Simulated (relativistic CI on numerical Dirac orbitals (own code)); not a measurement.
# Slater and spin-orbit integrals, Cf40+

Computed by Dirac-Coulomb-Breit CI, orbitals from a KLI potential per configuration, model QED, unscaled Slater integrals (own radial code, finite nucleus).

Slater integrals F^k, G^k are unscaled and averaged over j, outside the closed core [Ar] 3d10; ζ comes from projecting the Hamiltonian with its Breit term on Σ l·s of the shell.

- 4s²4p⁶4d¹⁰4f¹²: F^2(4f,4f) = 354790, F^4(4f,4f) = 231370, F^6(4f,4f) = 169220, ζ(4f) = 40317 cm⁻¹; <r>(4f) = 0.2959, <r^2>(4f) = 0.1003 (bohr units).
- 4s²4p⁶4d⁹4f¹³: ζ(4d) = 205880, F^2(4d,4f) = 320890, F^4(4d,4f) = 208400, G^1(4d,4f) = 335490, G^3(4d,4f) = 228780, G^5(4d,4f) = 167280, ζ(4f) = 40064 cm⁻¹; <r>(4d) = 0.3122, <r^2>(4d) = 0.1118, <r>(4f) = 0.2962, <r^2>(4f) = 0.1005 (bohr units).
- 4s²4p⁶4d¹⁰4f¹¹5s: F^2(4f,4f) = 357260, F^4(4f,4f) = 233080, F^6(4f,4f) = 170510, ζ(4f) = 40941, G^3(4f,5s) = 50108 cm⁻¹; <r>(4f) = 0.2942, <r^2>(4f) = 0.09908, <r>(5s) = 0.5245, <r^2>(5s) = 0.3071 (bohr units).

Averages of the first 10 configurations, taken without configuration mixing, which lowers the lowest level and can move excited configurations by several eV; other configurations of the list can lie among them:

```
     Configuration  Parity  States  Average energy above the lowest level (eV)
    4s²4p⁶4d¹⁰4f¹²    even      91                                        18.8
     4s²4p⁶4d⁹4f¹³     odd     140                                       440.4
  4s²4p⁶4d¹⁰4f¹¹5s     odd     728                                       302.3
     4s²4p⁶4d⁸4f¹⁴    even      45                                       865.3
 4s²4p⁶4d¹⁰4f¹⁰5s²    even    1001                                       600.5
  4s²4p⁶4d¹⁰4f¹¹5p    even    2184                                       466.6
    4s²4p⁵4d¹⁰4f¹³    even      84                                       892.3
4s²4p⁶4d¹⁰4f¹⁰5s5p     odd   12012                                       760.8
   4s²4p⁶4d⁹4f¹²5s    even    1820                                       720.8
     4s4p⁶4d¹⁰4f¹³     odd      28                                      1314.0
```

Cost: the run behind this took 1.7 s of wall time on one thread (processor not recorded).
